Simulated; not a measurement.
14-atom H-ended GeSn nanodots: computed trends

6 gas-phase species were relaxed and their properties computed with PBE0-D3(BJ)/def2-SVP // PBE-D3(BJ)/def2-SVP. The level after // gave the geometry.

Orbital energies are measured against the vacuum level. The ionisation energy is E(N − 1) − E(N) at the parent's geometry. The sites of the replaced atoms aren't shown; other arrangements give other values. In the def2 sets, heavy atoms carry core potentials.

A: Ge14H20 nanodot (34 atoms, charge 0, multiplicity 1)
B: Ge13Sn1H20 nanodot, form with Sn on one chosen set of sites (34 atoms, charge 0, multiplicity 1)
C: Ge12Sn2H20 nanodot, form with Sn on one chosen set of sites (34 atoms, charge 0, multiplicity 1)
D: Ge11Sn3H20 nanodot, form with Sn on one chosen set of sites (34 atoms, charge 0, multiplicity 1)
E: Ge10Sn4H20 nanodot, form with Sn on one chosen set of sites (34 atoms, charge 0, multiplicity 1)
F: Ge6Sn8H20 nanodot, form with Sn on one chosen set of sites (34 atoms, charge 0, multiplicity 1)

| species | HOMO (eV) | LUMO (eV) | HOMO–LUMO gap (eV) | vertical ionisation energy (Delta-SCF) (eV) | dipole moment (D) |
|---|---|---|---|---|---|
| A | -7.04 | -0.83 | 6.22 | 8.16 | 0.00 |
| B | -7.00 | -0.98 | 6.02 | 8.11 | 0.13 |
| C | -6.98 | -1.05 | 5.93 | 8.07 | 0.17 |
| D | -6.94 | -1.08 | 5.85 | 8.02 | 0.11 |
| E | -6.95 | -1.11 | 5.84 | 8.02 | 0.10 |
| F | -6.82 | -1.53 | 5.29 | 7.87 | 0.11 |

The HOMO runs from -7.04 eV (A) to -6.82 eV (F), a spread of 0.22 eV. The LUMO runs from -1.53 eV (F) to -0.83 eV (A), a spread of 0.70 eV. The HOMO–LUMO gap runs from 5.29 eV (F) to 6.22 eV (A), a spread of 0.93 eV. The vertical ionisation energy (Delta-SCF) runs from 7.87 eV (F) to 8.16 eV (A), a spread of 0.29 eV. The dipole moment runs from 0.00 D (A) to 0.17 D (C), a spread of 0.17 D. The vertical ionisation energy (Delta-SCF) plus ε(HOMO) averages 1.09 eV, a measure of how far orbital energies of this functional are from removal energies.

PBE-D3(BJ)/def2-SVP minus the first level at the same geometries, species by species (eV):

```tsv
species	HOMO–LUMO gap	vertical ionisation energy (Delta-SCF)
A	-1.63	-0.48
B	-1.70	-0.47
C	-1.71	-0.47
D	-1.66	-0.46
E	-1.67	-0.46
F	-1.61	-0.43
```

The mean shift of the HOMO–LUMO gap is -1.66 eV. The mean shift of the vertical ionisation energy (Delta-SCF) is -0.46 eV. Orbital gaps move far more with the share of exact exchange than differences of total energies do.

Limits: lone species in the gas phase, one start for each with no search for lower structures at the DFT level, no frequency check at the DFT level, no zero-point, thermal or spin–orbit terms unless named.

Codes: unnamed code.
